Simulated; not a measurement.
Values are calculated unless marked as measured or tabulated.
The californium ion Cf40+, configuration [Kr] 4d10 4f12 (the NIST ground configuration).

Code: a radial shooting solver on a logarithmic mesh with Libxc functionals. Model: scalar-relativistic Kohn-Sham, BLYP, spin-polarised, spherical densities, finite nucleus; open shells are filled with parallel spins first (spin-orbit coupling, left out, can overturn this in heavy ions); Fermi nuclear charge, rms radius 5.84 fm (estimated from 0.836 A^(1/3) + 0.57 fm).

Energy parts (eV):
part                       energy
total                  -872110.34
kinetic                1058388.71
electron-nucleus      -2148284.43
Hartree                 230650.72
exchange-correlation    -12865.34

Orbitals (lengths in bohr, moments of r in powers of bohr; <r^-3> diverges for s and p1/2; r(90%) holds 90 % of the orbital's charge):
orbital,occ.,eigenvalue (eV),<1/r>,<r^4>,r(90%),<r^-3>
1s up,1,-136977.5,138.0,1.389e-07,0.0231,-
1s down,1,-136977.5,138.0,1.389e-07,0.0231,-
2s up,1,-27431.73,32.60,0.00001837,0.0815,-
2s down,1,-27431.62,32.60,0.00001837,0.0815,-
2p up,3,-22533.06,26.22,0.00001789,0.0808,62530
2p down,3,-22532.95,26.22,0.00001789,0.0808,62530
3s up,1,-8116.707,11.97,0.0006401,0.197,-
3s down,1,-8113.843,11.97,0.0006395,0.197,-
3p up,3,-6773.831,10.20,0.0007995,0.209,15640
3p down,3,-6770.720,10.20,0.0007986,0.209,15660
3d up,5,-5724.054,9.388,0.0006190,0.197,1636
3d down,5,-5721.619,9.391,0.0006181,0.197,1638
4s up,1,-3123.406,5.343,0.01167,0.405,-
4s down,1,-3119.166,5.340,0.01168,0.405,-
4p up,3,-2674.032,4.654,0.01610,0.439,4490
4p down,3,-2670.138,4.650,0.01613,0.440,4483
4d up,5,-2267.848,4.243,0.01854,0.457,443.9
4d down,5,-2264.001,4.239,0.01859,0.458,443.0
4f up,7,-1863.928,3.943,0.01637,0.447,105.7
4f down,5,-1859.462,3.940,0.01645,0.447,105.5
5s up,0,-1598.986,2.768,0.1297,0.734,-
5s down,0,-1596.919,2.765,0.1302,0.735,-
5p up,0,-1423.255,2.476,0.1793,0.797,1613
5p down,0,-1421.476,2.473,0.1800,0.798,1609

The highest occupied level is 4f down at -1859.5 eV. The density falls to 0.001 e/bohr^3 at r = 0.97 bohr. Spin moment in Bohr magnetons: 2. The spin density at the nucleus is -55.9 e/bohr^3 (1s 0.1, 2s -12.2, 3s -108.1, 4s 64.2). For comparison, the ionisation energy in NIST's Atomic Spectra Database is 1790 eV (theoretical). In exact Kohn-Sham theory the highest level is minus the ionisation energy, but local and semilocal functionals leave it too shallow, through self-interaction and a potential that decays too fast; potentials with the right tail come closer.

The run behind this took 0.22 s of wall time on one thread (processor not recorded).
